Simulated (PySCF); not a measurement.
## 29Si chemical shifts

[PySCF 2.14.0 with density-fitted response routines: NMR shieldings at PBE0/pcSseg-1/GIAO; GFN2-xTB structure; no relativistic terms; one computed conformer; fast rotation and ring inversion assumed for equivalent nuclei; isolated molecule]

Shieldings were converted by a linear fit to measured shifts: 29Si: δ = 279.94 − 0.822σ (rms 8.9 ppm, 72 shifts, 25.8 ppm with the 6 outliers that the fit left out vs TMS, solution or neat liquid). Occasional misses reach two or three times the rms, and more in compound classes unlike the fitted ones.

Q: Give the 29Si shifts of `C/C(=C/O[SiH3])CF`, `[SiH3]O[SiH2]O[SiH2]n1ccnc1`, `OCCC1=C[SiH2][SiH2]1`, `N#C[C@H]1C[Si@H](C2CC2)C1`.

A: 
| compound | environment | δ (ppm) |
| --- | --- | --- |
| C/C(=C/O[SiH3])CF | silicon bonded to O, 3 H | -36.7 |
| [SiH3:1][O:2][SiH2:3][O:4][SiH2:5][n:6]1[cH:7][cH:8][n:9][cH:10]1 | Si5: silicon bonded to N, O, 2 H | -40.4 |
| [SiH3:1][O:2][SiH2:3][O:4][SiH2:5][n:6]1[cH:7][cH:8][n:9][cH:10]1 | Si1: silicon bonded to O, 3 H | -42.0 |
| [SiH3:1][O:2][SiH2:3][O:4][SiH2:5][n:6]1[cH:7][cH:8][n:9][cH:10]1 | Si3: silicon bonded to 2 O, 2 H | -43.7 |
| [OH:1][CH2:2][CH2:3][C:4]1=[CH:5][SiH2:6][SiH2:7]1 | Si7: silicon bonded to C, Si, 2 H, in a 4-membered ring | -58.5 |
| [OH:1][CH2:2][CH2:3][C:4]1=[CH:5][SiH2:6][SiH2:7]1 | Si6: silicon bonded to C, Si, 2 H, in a 4-membered ring | -64.2 |
| N#C[C@H]1C[Si@H](C2CC2)C1 | silicon bonded to 3 C, H, in a 4-membered ring | -10.4 |

Q: Match the shifts -5.2, -36.2, -62.4 ppm to `C#C[C@@H]1CN(C)[SiH2]C1=C`, `C#C[C@@](C)(C#CC)N[SiH3]`, `N#CC[Si@@H](Cl)CCl`.

A: -5.2: N#CC[Si@@H](Cl)CCl (silicon bonded to 2 C, Cl, H); -36.2: C#C[C@@H]1CN(C)[SiH2]C1=C (silicon bonded to C, N, 2 H, in a 5-membered ring); -62.4: C#C[C@@](C)(C#CC)N[SiH3] (silicon bonded to N, 3 H).

Run times: 7 timed runs behind this (PBE0/pcSseg-1 NMR shielding; inputs of 12 to 20 atoms) took 29 s to 3.1 min of wall time each (median 52 s), on one thread of various AMD EPYC, Arm Neoverse and Intel Xeon processors (where recorded). Some hosts were shared with other jobs.
